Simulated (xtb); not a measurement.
F$_{3}$Fe (SMILES [F][Fe]([F])[F]), sextet, at a GFN2-xTB geometry (such geometries of metal compounds can be far from the true shape); GFN2-xTB in xtb.

This input is right and runs as meant.

xtb was given this input:
```
$ xtb mol.xyz --gfn 2 --chrg 0 --uhf 5 --json

# file mol.xyz
4

Fe     0.08472023    -0.13889331    -0.36181054
F     -1.48361108    -0.75442295     0.36107140
F     -0.08592716     1.68288156    -0.24729449
F      1.32479091    -0.52721126     0.93145355
```

It converges to -17.40258 Eh.

Edit:
```diff
-$ xtb mol.xyz --gfn 2 --chrg 0 --uhf 5 --json
+$ xtb mol.xyz --gfn 3 --chrg 0 --uhf 5 --json
```

Problem. What does the program do after this edit?

Solution. --gfn 3 names no method. The program accepts it and gives the same energy as the correct input, -17.40258 Eh, so here the slip does no harm.

Edit:
```diff
-Fe     0.08472023    -0.13889331    -0.36181054
+Fe    0,08472023   -0.13889331   -0.36181054
```

Problem. What does the program do after this edit?

Solution. A coordinate of atom 1 has a decimal comma. The run ends without an error, but with the wrong result: -17.40051 Eh against -17.40258 Eh for the correct input (1.30 kcal/mol). Signs: gap 7.80 eV in place of 7.83 eV; gradient norm 0.034 Eh/bohr in place of 0.000 Eh/bohr.

Edit:
```diff
-F     -0.08592716     1.68288156    -0.24729449
+F     0.05912312    0.13437292   -0.34463313
```

Problem. What happens when this is run?

Solution. Atom 3 was placed far too close to atom 1. The run ends without an error, but with the wrong result: 131.55023 Eh against -17.40258 Eh for the correct input (148.95 Eh). Signs: gap 4.59 eV in place of 7.83 eV; gradient norm 776.717 Eh/bohr in place of 0.000 Eh/bohr.

Edit:
```diff
-$ xtb mol.xyz --gfn 2 --chrg 0 --uhf 5 --json
+$ xtb mol.xyz --gfn 2 --uhf 5 --json
+# file .CHRG
+1
+
```

Problem. What happens when this is run?

Solution. A .CHRG file left from another job sets the charge, as no --chrg was typed. The run ends without an error, but with the wrong result: -16.86021 Eh against -17.40258 Eh for the correct input (340.3 kcal/mol). Signs: gap 0.00 eV in place of 7.83 eV; gradient norm 0.060 Eh/bohr in place of 0.000 Eh/bohr.
